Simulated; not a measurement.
## Abstraction of Br: BBrF2 + C2HF2 → BF2 + C2HBrF2

Species: BBrF2 `FB(F)Br`, singlet; C2HF2 `F/[C]=C\F`, doublet; BF2 `F[B]F`, doublet; C2HBrF2 `F/C=C(\F)Br`, singlet. A radical takes Br: the energy is the difference in strength between the B–Br bond broken and the C–Br bond made.

Shapes, held fixed at every level: PBE0-D4/def2-TZVP. Programs: an electronic-structure code. Electronic energies: no zero-point or thermal term.

**Question.** Estimate ΔE of this reaction.

**Answer.** B2PLYP/def2-TZVPP gives ΔE = +92.4 kJ/mol; the levels span +84.0 to +124.8. The median of the levels is +92.8. No measured value is set beside it here. Spin contamination: C2HF2 (⟨S²⟩ up to 0.94). Open shells run unrestricted. Relativity is left out for Br. Outer-core shells of Br are correlated, in sets that cover them unevenly. Core time is wall time times threads, on shared x86 and Arm servers, and rough.

| level | kind | ΔE (kJ/mol) | core time (sum over the molecules) |
| --- | --- | --- | --- |
| HF/def2-TZVPP | Hartree–Fock | +124.8 | – |
| PBE-D4/def2-TZVPP | GGA | +84.0 | 23 s |
| B3LYP-D4/def2-TZVPP | global hybrid | +92.8 | 34 s |
| PBE0-D4/def2-TZVPP | global hybrid | +90.6 | 26 s |
| wB97M-V/def2-TZVPP | range-separated hybrid | +96.3 | 92 s |
| wB97X-V/def2-TZVPP | range-separated hybrid | +94.9 | 68 s |
| B2PLYP/def2-TZVPP | double hybrid | +92.4 | 44 s |

Timing: 31 timed runs behind this (inputs of 3 to 6 atoms) needed 0.85 s to 4.1 min of wall time each (median 4.7 s), on 2 to 4 threads of Arm Neoverse N1 (where recorded). Some hosts were shared with other jobs. The program was a development build.
